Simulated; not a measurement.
Reactions of `[OH][GeH]([F])[S][SiH3]`.

Computed with an electronic-structure code on PBE0-D4/def2-TZVP structures; ΔE is electronic, products minus reactants. CCSD(T)/CBS adds triple-zeta CCSD(T) − MP2 to the extrapolated MP2 energy (def2 sets, frozen cores). This one scheme is used for every species. DFT in def2-TZVPP. For Ge, Se outer-core shells are correlated without core-valence functions, which leaves a few kJ/mol of doubt a bond. Scalar relativity is left out up to krypton. Each species was taken in one conformer, which may not be the lowest.

```
                                                                                          reaction  ωB97M-V (kJ/mol)  B2PLYP (kJ/mol)
                      `[OH][GeH]([F])[S][SiH3]` + `CC(F)S` → `CC(F)S[SiH3]` + `[OH][GeH]([F])[SH]`                12               10
`[OH][GeH]([F])[S][SiH3]` + `O[SiH2][NH][AlH2]` → `[AlH2][NH][SiH2]O[SiH3]` + `[OH][GeH]([F])[SH]`               -42              -49
                      `[OH][GeH]([F])[S][SiH3]` + `O[Si]O` → `O[Si]O[SiH3]` + `[OH][GeH]([F])[SH]`               -34              -42
                    `[OH][GeH]([F])[S][SiH3]` + `NB[SeH]` → `[SiH3]NB[SeH]` + `[OH][GeH]([F])[SH]`                21               16
              `[OH][GeH]([F])[S][SiH3]` + `CNB[SiH3]` → `CN([SiH3])B[SiH3]` + `[OH][GeH]([F])[SH]`                35               35
              `[OH][GeH]([F])[S][SiH3]` + `C#C[SiH2]O` → `[OH][GeH]([OH])[F]` + `C#C[SiH2]S[SiH3]`                39               40
```

Give the CCSD(T)/CBS values in the same order. (An estimate is asked.)

The calculation gave: 12, -42, -34, 20, 34, 37 kJ/mol.

Largest T1 diagnostic: 0.015, for `O[Si]O`.

Wall times of runs on species here (5 to 15 atoms): PBE0-D4/def2-TZVPP single point (15 runs), 0.6 to 7 s each on 2 to 4 threads; CCSD(T)/def2-TZVPP single point (15 runs), 3 s to 9.9 min each on 2 to 4 threads, plus one NVIDIA H100 GPU for one of the runs. They ran on various AMD EPYC, Arm Neoverse and Intel Xeon processors (where recorded). Some hosts and some GPUs were shared, so the times are rough. The program was a development build.
